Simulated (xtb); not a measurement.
xtb input (GFN2-xTB):

```bash
xtb mol.xyz --gfn 2 --ohess tight --chrg 1 --uhf 0
```
mol.xyz:
```
13

C      2.38811441     0.69956926     0.15922565
Si     1.06565644    -0.34159245    -0.57140539
O     -0.55998906     0.43658393    -0.27245997
Si    -1.89395196    -0.24656427     0.61273275
H      2.43802725     1.68628089    -0.20041822
H      2.21949638     0.70838064     1.26173608
H      3.32651432     0.21274852    -0.00461038
H      1.05668391    -0.41132365    -2.09582389
H      0.75355344    -1.68230912     0.00602790
H     -0.67445939     1.32531090    -0.64920257
H     -2.35248806    -1.37723556    -0.19044037
H     -2.87403540     0.92793017     0.64925847
H     -1.35440629    -0.60489875     1.93875561
```

Output:

```
           -------------------------------------------------
          |                Calculation Setup                |
           -------------------------------------------------

           -------------------------------------------------
          |                 G F N 2 - x T B                 |
           -------------------------------------------------

        Reference                      10.1021/acs.jctc.8b01176
      * Hamiltonian:
        H0-scaling (s, p, d)           1.850000    2.230000    2.230000
        zeta-weighting                 0.500000
      * Dispersion:
        s8                             2.700000
        a1                             0.520000
        a2                             5.000000
        s9                             5.000000
      * Repulsion:
        kExp                           1.500000    1.000000
        rExp                           1.000000
      * Coulomb:
        alpha                          2.000000
        third order                    shell-resolved
        anisotropic                    true
        a3                             3.000000
        a5                             4.000000
        cn-shift                       1.200000
        cn-exp                         4.000000
        max-rad                        5.000000

          ...................................................
          :                      SETUP                      :
          :.................................................:
          :  # basis functions                  37          :
          :  # atomic orbitals                  35          :
          :  # shells                           19          :
          :  # electrons                        26          :
          :  max. iterations                   250          :
          :  Hamiltonian                  GFN2-xTB          :
          :  restarted?                      false          :
          :  GBSA solvation                  false          :
          :  PC potential                    false          :
          :  electronic temp.          300.0000000     K    :
          :  accuracy                    1.0000000          :
          :  -> integral cutoff          0.2500000E+02      :
          :  -> integral neglect         0.1000000E-07      :
          :  -> SCF convergence          0.1000000E-05 Eh   :
          :  -> wf. convergence          0.1000000E-03 e    :
          :  Broyden damping             0.4000000          :
          :  net charge                          1          :
          :  unpaired electrons                  0          :
          ...................................................

 iter      E             dE          RMSdq      gap      omega  full diag
   1    -13.8846558 -0.138847E+02  0.877E+00    6.26       0.0  T
   2    -14.0205501 -0.135894E+00  0.611E+00    4.91       1.0  T
   3    -14.0268809 -0.633082E-02  0.390E+00    5.09       1.0  T
   4    -14.0265479  0.333071E-03  0.139E+00    4.97       1.0  T
   5    -14.0307399 -0.419206E-02  0.382E-01    5.20       1.0  T
   6    -14.0317758 -0.103588E-02  0.188E-01    5.14       1.0  T
[...]
   1 H   14 Si          5     1.4538306     1.4558879     1.4524439
   6 C   14 Si          1     1.8823446     1.8823446     1.8823446
   8 O   14 Si          1     1.7790624     1.7790624     1.7790624

           -------------------------------------------------
          |               Frequency Printout                |
           -------------------------------------------------
 projected vibrational frequencies (cm⁻¹)
eigval :       -0.00    -0.00    -0.00    -0.00     0.00     0.00
eigval :      -26.97    -6.78   119.06   160.21   171.25   334.98
eigval :      353.23   429.10   479.48   558.43   578.46   606.74
eigval :      696.72   719.21   736.04   738.32   784.45   805.12
eigval :      815.03   831.32  1054.04  1364.98  1421.47  1435.87
eigval :     2335.28  2354.15  2362.37  2372.16  2378.72  2999.25
eigval :     3004.67  3044.56  3456.60
 reduced masses (amu)
   1: 20.36   2: 13.00   3: 19.98   4: 21.35   5: 16.16   6: 23.21   7:  8.17   8:  6.48
   9:  2.19  10: 15.85  11: 16.16  12:  6.48  13: 18.44  14:  5.46  15: 14.33  16:  2.62
  17:  4.46  18:  4.77  19:  2.49  20:  2.68  21:  2.02  22:  1.90  23: 15.46  24:  2.74
  25:  3.88  26:  4.21  27:  2.22  28:  3.06  29:  1.57  30:  1.58  31:  1.94  32:  1.46
  33:  1.81  34:  2.13  35:  2.06  36:  1.77  37:  1.75  38:  1.69  39:  1.88
 IR intensities (km·mol⁻¹)
   1:  5.93   2:  1.10   3:  6.76   4:  5.60   5:  6.63   6:  6.43   7:  4.79   8:  0.13
   9:  0.15  10:  3.62  11:  2.07  12: 92.43  13:104.86  14: 48.34  15:322.87  16: 18.03
  17:173.30  18: 81.48  19: 43.81  20:193.26  21: 79.55  22:172.06  23:186.08  24: 78.66
Molecule has no symmetry elements
It seems to be the C1 point group
  25:122.47  26:110.87  27:212.35  28: 48.04  29:  6.93  30:  8.33  31:150.04  32: 64.88
  33: 53.57  34:282.55  35:205.43  36:  5.27  37:  6.64  38:  3.60  39: 52.95
 Raman intensities (Ä⁴*amu⁻¹)
   1:  0.00   2:  0.00   3:  0.00   4:  0.00   5:  0.00   6:  0.00   7:  0.00   8:  0.00
   9:  0.00  10:  0.00  11:  0.00  12:  0.00  13:  0.00  14:  0.00  15:  0.00  16:  0.00
  17:  0.00  18:  0.00  19:  0.00  20:  0.00  21:  0.00  22:  0.00  23:  0.00  24:  0.00
  25:  0.00  26:  0.00  27:  0.00  28:  0.00  29:  0.00  30:  0.00  31:  0.00  32:  0.00
  33:  0.00  34:  0.00  35:  0.00  36:  0.00  37:  0.00  38:  0.00  39:  0.00
 output can be read by thermo (or use thermo option).
 writing <g98.out> molden fake output.
 recommended (thermochemical) frequency scaling factor: 1.0
           -------------------------------------------------
          |             Thermodynamic Functions             |
           -------------------------------------------------

c1  symmetry found (for desy threshold:  0.10E+00) used in thermo
 inverting freq            2   6.7756028026546229

          ...................................................
          :                      SETUP                      :
          :.................................................:
          :  # frequencies                          32      :
          :  # imaginary freq.                       1      :
          :  linear?                             false      :
          :  only rotor calc.                    false      :
          :  symmetry                               c1      :
          :  rotational number                       1      :
          :  scaling factor                  1.0000000      :
          :  rotor cutoff                   50.0000000 cm⁻¹ :
          :  imag. cutoff                  -20.0000000 cm⁻¹ :
          :.................................................:

    mode    ω/cm⁻¹     T·S(HO)/kcal·mol⁻¹    T·S(FR)/kcal·mol⁻¹   T·S(vib)
   ------------------------------------------------------------------------
       1      6.78    -2.61909 (  0.03%)    -1.64511 ( 99.97%)    -1.64544
       2    119.06    -0.92891 ( 96.98%)    -0.79933 (  3.02%)    -0.92500
       3    160.21    -0.75949 ( 99.06%)    -0.71144 (  0.94%)    -0.75904
       4    171.25    -0.72203 ( 99.28%)    -0.69171 (  0.72%)    -0.72182
   ------------------------------------------------------------------------

   temp. (K)  partition function   enthalpy   heat capacity  entropy
                                   cal/mol     cal/K/mol   cal/K/mol   J/K/mol
 298.15  VIB   682.                 3391.005     22.088     21.059
         ROT  0.152E+06              888.752      2.981     26.690
         INT  0.104E+09             4279.757     25.069     47.749
         TR   0.871E+27             1481.254      4.968     39.492
         TOT                        5761.0109    30.0374    87.2410   365.0162

       T/K    H(0)-H(T)+PV         H(T)/Eh          T*S/Eh         G(T)/Eh
   ------------------------------------------------------------------------
    298.15    0.918076E-02    0.991867E-01    0.414510E-01    0.577357E-01
   ------------------------------------------------------------------------

         :::::::::::::::::::::::::::::::::::::::::::::::::::::
         ::                  THERMODYNAMIC                  ::
         :::::::::::::::::::::::::::::::::::::::::::::::::::::
         :: total free energy         -13.850766732260 Eh   ::
         ::.................................................::
         :: total energy              -13.908502406517 Eh   ::
         :: zero point energy           0.090005913991 Eh   ::
         :: G(RRHO) w/o ZPVE           -0.032270239734 Eh   ::
         :: G(RRHO) contrib.            0.057735674257 Eh   ::
         :::::::::::::::::::::::::::::::::::::::::::::::::::::
imag cut-off (cm-1) :    5.00
 found            2  significant imaginary frequencies
 writing imag mode distorted coords to xtbhess.xyz
 for further optimization.

optimized geometry written to: xtbopt.xyz

           -------------------------------------------------
Note: The following floating-point exceptions are signalling: IEEE_UNDERFLOW_FLAG IEEE_DENORMAL
normal termination of xtb
          | TOTAL ENERGY              -13.908502406517 Eh   |
          | TOTAL ENTHALPY            -13.809315737309 Eh   |
          | TOTAL FREE ENERGY         -13.850766732260 Eh   |
          | GRADIENT NORM               0.000195551492 Eh/α |
          | HOMO-LUMO GAP               5.044518049934 eV   |
           -------------------------------------------------

------------------------------------------------------------------------
------------------------------------------------------------------------
 total:
 SCF:
 ANC optimizer:
 analytical hessian:
```

It need not be the lowest isomer of its formula.
